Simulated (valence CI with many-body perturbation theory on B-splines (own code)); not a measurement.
## Forbidden lines of Mt35+

Level of theory: relativistic CI+MBPT: six valence electrons over a frozen Dirac-Fock core [Xe] 4f14, a basis of 7 s, 7 p, 8 d, 6 f, 4 g, 1 h functions for each j, with the one-electron correlation potential Σ1, the two-electron term Σ2, the three-electron term Σ3, Breit, model QED; selected CI, second order for the rest, scaled by the run's own slope (own B-spline code, finite nucleus).

No measured spectrum was set against this ion. As an estimate, large intervals hold to a few tenths of a per cent, small ones and those within an open d or f shell to about a per cent. Not all symmetries were solved, so the list stops early. Among the levels kept, up to 450 cm⁻¹ of a level comes from second order outside the variational space, and about a tenth of that is noise between levels of different J, which matters for small intervals. Only levels of the ground parity were solved; by the run's estimate the other parity begins above the list, which can be wrong where configurations are misplaced.

Lines 1 to 9 of 9 in falling wavelength, among levels below 269700 cm⁻¹, chosen from the decays that carry over 1 % of a level's rate. Wavelengths and rates use the calculated energies. Electric multipoles are in the length gauge, E1 and E2 with the static RPA response of the core. Weak lines are less certain than strong ones. Lines between different terms over intervals too small for the method are left out, as are lines whose strength nearly cancels. The highest levels of a list are the least certain.

Levels are named by their leading jj configuration (3d3/2^4 stands for four electrons in 3d with j = 3/2), which in mixed levels can hold well under half, so a name can repeat and another be missing.

| λ vac (Å) | Upper | Lower | Type | A (s⁻¹) | Branch % |
| --- | --- | --- | --- | --- | --- |
| 5582 | (5d3/2^4 5d5/2^2) J=2 | (5d3/2^4 5d5/2^2) J=4 | E2 | 4.24e-03 | 100.0 |
| 2160 | (5d3/2^4 5d5/2^2) J=0 | (5d3/2^4 5d5/2^2) J=2 | E2 | 1.88e+00 | 100.0 |
| 524.4 | (5d3/2^3 5d5/2^3) J=1 | (5d3/2^4 5d5/2^2) J=0 | M1 | 5.19e+04 | 12.4 |
| 443.8 | (5d3/2^3 5d5/2^3) J=3 | (5d3/2^4 5d5/2^2) J=2 | M1 | 9.89e+04 | 27.3 |
| 422.0 | (5d3/2^3 5d5/2^3) J=1 | (5d3/2^4 5d5/2^2) J=2 | M1 | 3.68e+05 | 87.6 |
| 411.1 | (5d3/2^3 5d5/2^3) J=3 | (5d3/2^4 5d5/2^2) J=4 | M1 | 2.63e+05 | 72.5 |
| 406.2 | (5d3/2^3 5d5/2^3) J=4 | (5d3/2^4 5d5/2^2) J=4 | M1 | 3.22e+05 | 99.9 |
| 374.0 | (5d3/2^3 5d5/2^3) J=5 | (5d3/2^4 5d5/2^2) J=4 | M1 | 7.22e+04 | 98.8 |
| 374.0 | (5d3/2^3 5d5/2^3) J=5 | (5d3/2^4 5d5/2^2) J=4 | E2 | 8.19e+02 | 1.1 |

The calculation behind this took 45 min on one thread of Intel Xeon at 2.3 GHz. The host was shared with other jobs, which can slow a run.
